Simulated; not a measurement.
Reactions of FH4NO2Ti, SMILES `[NH2][Ti]([OH])([OH])[F]`.

Gas-phase electronic energies from the program, PBE0-D4/def2-TZVP geometries. CCSD(T)/CBS is the MP2 limit (def2-TZVPP, def2-QZVPP) plus CCSD(T) − MP2 in def2-TZVPP, frozen cores. This one scheme is used for every species. For Ti outer-core shells are correlated without core-valence functions, which leaves a few kJ/mol of doubt a bond. Scalar relativity is left out up to krypton. One conformer a species, not always the lowest.

Task: Order these by ΔE at CCSD(T)/CBS, lowest first. (An estimate is asked.)
A. `[NH2][Ti]([OH])([OH])[F]` + HCl → `[OH][Ti]([OH])([F])[Cl]` + NH₃
B. `[NH2][Ti]([OH])([OH])[F]` + H₂O → `[NH2][Ti]([OH])([OH])[OH]` + H–F
C. `[NH2][Ti]([OH])([OH])[F]` + HCl → `[NH2][Ti]([OH])([OH])[Cl]` + H–F
D. `[NH2][Ti]([OH])([OH])[F]` + H–F → `[OH][Ti]([OH])([F])[F]` + NH₃
E. `[NH2][Ti]([OH])([OH])[F]` + CH₄ → `[CH3][Ti]([NH2])([OH])[F]` + H₂O
F. `[NH2][Ti]([OH])([OH])[F]` + HCl → `[NH2][Ti]([OH])([F])[Cl]` + H₂O
G. `[NH2][Ti]([OH])([OH])[F]` + CH₄ → `[CH3][Ti]([OH])([OH])[F]` + NH₃
H. `[NH2][Ti]([OH])([OH])[F]` + H₂O → `[OH][Ti]([OH])([OH])[F]` + NH₃

Result: D (-94.6 kJ/mol), A (-86.4 kJ/mol), H (-52.0 kJ/mol), F (-39.7 kJ/mol), C (+1.7 kJ/mol), B (+46.1 kJ/mol), G (+88.4 kJ/mol), E (+142.0 kJ/mol).

Largest T1 diagnostic: 0.024, for `[NH2][Ti]([OH])([OH])[Cl]`.

Wall-clock times of runs on species here (2 to 11 atoms): CCSD(T)/def2-QZVPP single point (5 runs), 0.75 to 10 s each on 2 threads; PBE0-D4/def2-TZVP vibrational analysis (14 runs), 0.8 s to 2.5 min each on 2 to 4 threads, plus one NVIDIA H100 GPU for 3 of the runs. They ran on various AMD EPYC, Arm Neoverse and Intel Xeon processors (where recorded). Some hosts and some GPUs were shared, and the program was a development build.
